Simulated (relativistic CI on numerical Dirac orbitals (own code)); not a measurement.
# What each ingredient does to the levels of Ac XXXI

Base calculation: Dirac-Coulomb-Breit CI, separate exchange-only KLI orbitals for each configuration, model QED (radiative potential, 1s self-energy scaled to tabulated hydrogen-like ionisation energies), unscaled Slater integrals.

Configurations in the expansion (outside the closed core [Ar] 3d10): 4s²4p⁶4d¹⁰4f¹³, 4s²4p⁶4d¹⁰4f¹²5s, 4s²4p⁶4d⁹4f¹⁴, 4s²4p⁶4d¹⁰4f¹¹5s², 4s²4p⁶4d¹⁰4f¹²5p, 4s²4p⁶4d¹⁰4f¹¹5s5p, 4s²4p⁶4d¹⁰4f¹¹5p², 4s²4p⁶4d¹⁰4f¹²5d, 4s²4p⁶4d¹⁰4f¹¹5s5d, 4s²4p⁵4d¹⁰4f¹⁴, 4s²4p⁶4d⁹4f¹²5s², 4s²4p⁶4d¹⁰4f¹²6s, 4s4p⁶4d¹⁰4f¹⁴, 4s²4p⁶4d⁹4f¹³5p, 4s²4p⁶4d⁸4f¹⁴5s, 4s²4p⁶4d¹⁰4f¹²5g. Levels of other configurations are missing.

Variants: (1) one mean potential for all configurations. Shifts of the energy above 4s²4p⁶4d¹⁰4f¹³ ²F°7/2, in cm⁻¹, for the lowest level and the first level of each name with at least 55 % of one term (blank where a level changes its place among those of its configuration and J or its character, or is not in the variant):

| Level | Base | Δ(1) |
| --- | --- | --- |
| 4s²4p⁶4d¹⁰4f¹³ ²F°7/2 | 0 | 0 |
| 4s²4p⁶4d¹⁰4f¹³ ²F°5/2 | 74113 | -280 |
| 4s²4p⁶4d¹⁰4f¹²5s ⁴H13/2 | 1067798 | +2994 |
| 4s²4p⁶4d¹⁰4f¹²5s ²H11/2 | 1079714 | +3137 |
| 4s²4p⁶4d¹⁰4f¹²5s ⁴F9/2 | 1082450 | +2884 |
| 4s²4p⁶4d¹⁰4f¹²5s ⁴H9/2 | 1142892 | +3650 |
| 4s²4p⁶4d¹⁰4f¹²5s ⁴H11/2 | 1144099 | +3692 |
| 4s²4p⁶4d¹⁰4f¹²5s ⁴F7/2 | 1154234 | +3530 |
| 4s²4p⁶4d¹⁰4f¹²5s ⁴F5/2 | 1162787 | +3540 |
| 4s²4p⁶4d¹⁰4f¹²5s ²F7/2 | 1164661 | +3655 |
| 4s²4p⁶4d¹⁰4f¹²5s ⁴P1/2 | 1188215 | +2426 |
| 4s²4p⁶4d¹⁰4f¹²5s ⁴P5/2 | 1197602 | +3356 |
| 4s²4p⁶4d¹⁰4f¹²5s ²I13/2 | 1212712 | +3202 |
| 4s²4p⁶4d¹⁰4f¹²5s ²I11/2 | 1213133 | +3219 |

At this charge energies of transitions that change n are usually good to better than 1 %, and those within a shell (Δn = 0) to a few per cent.

Ionisation energy from the two ground configurations alone: base 1142.9 eV. The NIST ASD value (theoretical) is 1100 eV. The gap of more than 2 % comes from missing correlation, or from a tabulated value that is itself an estimate.

LS names give the leading component of a level, which can be under half, so a name can repeat, a term be missing and a line seem to break the LS rules.

Timing: of two timed runs behind this, the shorter needed 2.4 s of wall time and the longer 3.2 s, on one thread (processor not recorded).
